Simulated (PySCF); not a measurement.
# Fine-structure interval along the 17-electron series

Calculated with PySCF 2.14 and a two-component X2C-1e Hamiltonian (Gaussian nucleus, no Breit or QED terms), each ion in its own even-tempered basis scaled to its charge; GMP2 freezes 1s2 and drops the highest virtual spinors. Values in cm⁻¹.

| ion | configuration | GHF (screened spin-orbit) | GMP2 (screened spin-orbit) | GHF (bare spin-orbit) |
| --- | --- | --- | --- | --- |
| Fr⁷⁰⁺ | [Ne] 3s2 3p5 | 6269900 | 6270500 | 6442900 |
| Ac⁷²⁺ | [Ne] 3s2 3p5 | 7024100 | 7023900 | 7215400 |

(1) Fill in the row of Ra⁷¹⁺.

## Answers

(1) configuration: [Ne] 3s2 3p5; GHF (screened spin-orbit): 6637700; GMP2 (screened spin-orbit): 6637900; GHF (bare spin-orbit): 6819700.
